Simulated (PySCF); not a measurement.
An unknown gives this computed stick spectrum. Method used: TDDFT wB97X-D/def2-SVPD, vertical, gas phase, core orbitals frozen in the response in PySCF. Geometries: PBE0-D3(BJ)/def2-SVP, one conformer each. Relativistic effects are left out although some hold elements past zinc.

| state | E (eV) | f |
| --- | --- | --- |
| S1 | 4.28 | 0.022 |
| S2 | 4.70 | 0.020 |
| S3 | 5.75 | 0.021 |
| S4 | 5.94 | 0.014 |
| S5 | 6.20 | 0.0047 |
| S6 | 6.48 | 0.0099 |
| S7 | 6.54 | 0.116 |
| S8 | 6.80 | 0.0041 |
| S9 | 6.95 | 0.026 |
| S10 | 7.11 | 0.037 |

Triplets computed (Tamm–Dancoff): 2.75, 4.36, 4.82, 5.32 eV.

Orbital energies (eV): HOMO-3 -10.81, HOMO-2 -10.26, HOMO-1 -9.07, HOMO -8.80, LUMO -0.20, LUMO+1 1.75, LUMO+2 1.89.

Task: Which candidate is it?
A. `C[SiH2][C@H]([SiH3])[SiH2]C[SiH3]`
B. `[SiH3][S][GeH]1[CH]=CC=[CH]1`
C. `CC(C)[Si]([SiH3])([SiH3])[SiH3]`

Result: B. Its S1, at 4.28 eV, is the lowest among the candidates; the nearest of the others has S1 at 6.49 eV. S1 is HOMO→LUMO (94%). Löwdin shares by element: HOMO carbon 53% or more, sulfur 23% (atoms not listed hold the other 24%); LUMO carbon 70% (atoms not listed hold the other 31%). At the same level the other candidates give, for their lowest levels:
- `C[SiH2][C@H]([SiH3])[SiH2]C[SiH3]`: 7.79 eV (f 0.025); 7.87 eV (f 0.020); 8.04 eV (f 0.033); 8.08 eV (f 0.018); 8.12 eV (f 0.028); T1 7.55 eV; HOMO -10.24, LUMO 1.65 eV
- `CC(C)[Si]([SiH3])([SiH3])[SiH3]`: 6.49 eV (f 0.020); 6.53 eV (f 0.034); 6.60 eV (f 0.007); 6.79 eV (f 0.008); 7.01 eV (f 0.160); T1 5.81 eV; HOMO -9.49, LUMO 1.38 eV

The values belong to the conformer `[SiH3:1][S:2][GeH:3]1[CH:4]=[CH:5][CH:6]=[CH:7]1`: Si1–S2–Ge3–C4 -64°.

Without π bonds the low states are Rydberg-like; a valence basis with one diffuse set may place them up to an eV too high.

Timing: 3 timed runs behind this (TDDFT wB97X-D/def2-SVPD; inputs of 15 to 23 atoms) needed 6.1 to 21 min of wall time each, on one thread of Arm Neoverse N1. The hosts were shared with other jobs, which can slow a run.
